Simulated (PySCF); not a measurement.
GaI₃, charge +2, triplet, geometry from GFN2-xTB of the parent state (such geometries of metal compounds can be far from the true shape) (a state made from the parent by changing its charge; the spin is typed, not shown lowest) (all electrons, no relativity).

The PySCF input:
```python
from pyscf import gto, scf

mol = gto.M(
    atom='''
Ga    0.000000   -0.000000    0.000000
I    -2.100283   -1.458236   -0.047564
I     0.015981    2.258510   -1.199491
I     2.084302   -0.800275    1.247055
''',
    basis='sto-3g',
    charge=2,
    spin=2,
    verbose=4,
)

mf = scf.ROHF(mol)
mf.kernel()
```

### Question
What is the computed number of basis functions (HF/STO-3G)?

### Answer
99
